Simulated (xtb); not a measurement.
hydrogen peroxide (H2O2), singlet, geometry from GFN2-xTB; GFN2-xTB in xtb.

This input is right and runs as meant.

Here is a job for xtb.
```
$ xtb mol.xyz --gfn 2 --chrg 0 --uhf 0 --json

# file mol.xyz
4

O     -0.02311961     0.70996455    -0.01256427
O      0.02311961    -0.70996455     0.01256427
H      0.91389752     0.94248526    -0.03262698
H     -0.91389752    -0.94248526     0.03262698
```

It converges to -9.05467 Eh.

Edit:
```diff
-$ xtb mol.xyz --gfn 2 --chrg 0 --uhf 0 --json
+$ xtb mol.xyz --gfn 3 --chrg 0 --uhf 0 --json
```

Question: Predict the outcome of the edited job.

Answer: --gfn 3 names no method. The program accepts it and gives the same energy as the correct input, -9.05467 Eh, so here the slip does no harm.

Edit:
```diff
-$ xtb mol.xyz --gfn 2 --chrg 0 --uhf 0 --json
+$ xtb mol.xyz --gfn 2 --chrg 0 --uhf 1 --json
```

Question: Predict the outcome of the edited job.

Answer: --uhf was given the multiplicity, not the number of unpaired electrons. The program accepts it and gives the same energy as the correct input, -9.05467 Eh, so here the slip does no harm.

Edit:
```diff
 # file mol.xyz
-4
+5
+H     0.91389752    0.94248526   -0.03262698
```

Question: What does the program do after this edit?

Answer: The line of atom 3 was pasted twice. The program stops before any SCF cycle: `-1- Found *very* short distance of  0.000E+00 for H3-H4`.

Edit:
```diff
-$ xtb mol.xyz --gfn 2 --chrg 0 --uhf 0 --json
+$ xtb mol.xyz --gfn 2 --json
+# file .CHRG
+1
+
```

Question: What happens when this is run?

Answer: A .CHRG file left from another job sets the charge, as no --chrg was typed. The run ends without an error, but with the wrong result: -8.44566 Eh against -9.05467 Eh for the correct input (382.2 kcal/mol). Signs: gap 7.49 eV in place of 7.58 eV; gradient norm 0.143 Eh/bohr in place of 0.000 Eh/bohr.
